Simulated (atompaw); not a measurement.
**Building the PAW (atompaw) potential for tellurium (PBEsol, scalar-relativistic).**

- Element: tellurium (Te)
- Generator: atompaw 4.2.0.5
- Type: PAW
- Functional: PBEsol
- Relativity: scalar-relativistic
- Frozen core: [Kr]
- Valence charge: 16
- Reference configuration: 4d10 5s2 5p3.5 (charge +0.5)
- Partial waves: 5s (bound): rc 1.85 bohr; 5s channel at -0.55 Ry: rc 1.85 bohr; 5p (bound): rc 1.85 bohr; 5p channel at 4 Ry: rc 1.65 bohr; 4d (bound): rc 1.85 bohr; 4d channel at -2.1 Ry: rc 1.85 bohr
- Local potential: bessel scheme, radius 1.55 bohr
- Core correction: smooth core density matched at 1.60 bohr
- Augmentation charge: besselshape compensation charge, radius 1.40 bohr; PAW radius 1.85 bohr; waves and projectors: custom rrkj gramschmidtortho

All-electron outer shells of the reference configuration (PBEsol, scalar-relativistic, ld1.x):

| shell | level (eV) | outermost node (bohr) | outermost maximum (bohr) |
| --- | --- | --- | --- |
| 4s | -168.49 | 0.38 | 0.70 |
| 4p | -118.58 | 0.38 | 0.74 |
| 4d | -45.92 | 0.36 | 0.81 |
| 5s | -19.19 | 0.91 | 1.77 |
| 5p | -9.71 | 1.00 | 2.14 |

Question: Estimate the cutoffs (Ry, on a coarse ladder) from which the occupation-weighted sum of valence levels, in a spherical-Bessel basis at the reference potential, stays within 10 and 1 mRy of its value at 400 Ry.

Answer: 35 Ry and 55 Ry.

Question: What does a ghost test show?

Answer: No extra level below or beside the all-electron valence levels (s, p, d, f tested).

Question: Is the overlap operator S = 1 + Σ q|β⟩⟨β| positive definite (Bessel basis up to 400 Ry)?

Answer: Yes: its lowest eigenvalue is 0.08 (d channel).

Question: Which valence shell sets the plane-wave cutoff?

Answer: 4d: its level needs 35 Ry to come within 1 mRy, against 15 Ry for 5p.

Cost: the atompaw run behind this took 4.2 s of wall time on one thread (processor not recorded).
